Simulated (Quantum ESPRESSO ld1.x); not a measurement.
All-electron atom: Pa79+ in [Ne] 3s2.

Method: scalar-relativistic Kohn-Sham, LDA (Slater exchange, VWN5 correlation), spin-polarised, spherical densities, point nucleus; computed with ld1.x of Quantum ESPRESSO 7.5.

Energy parts (eV):
total: -503616.0
kinetic: 622917.4
electron-nucleus: -1155195.2
Hartree: 33496.1
exchange-correlation: -4834.2

Orbitals (lengths in bohr, moments of r in powers of bohr; <r^-3> diverges for s and p1/2; r(max) is where P^2 peaks):
[
 {"orbital": "1s", "occ.": "2", "eigenvalue (eV)": "-120783", "<r^-3>": "-", "r(max)": "0.0083"},
 {"orbital": "2s", "occ.": "2", "eigenvalue (eV)": "-28454.6", "<r^-3>": "-", "r(max)": "0.049"},
 {"orbital": "2p", "occ.": "6", "eigenvalue (eV)": "-24994.6", "<r^-3>": "46720", "r(max)": "0.042"},
 {"orbital": "3s", "occ.": "2", "eigenvalue (eV)": "-11638.3", "<r^-3>": "-", "r(max)": "0.132"}
]

The highest occupied level is 3s at -11638.3 eV. For comparison, the ionisation energy in NIST's Atomic Spectra Database is 11660 eV (theoretical). In exact Kohn-Sham theory the highest level is minus the ionisation energy, but local and semilocal functionals leave it too shallow, through self-interaction and a potential that decays too fast; potentials with the right tail come closer.

Beside tabulated values, note that scalar-relativistic runs lack spin-orbit coupling.

Timing: the calculation behind this needed 0.62 s of wall time on one thread (processor not recorded).
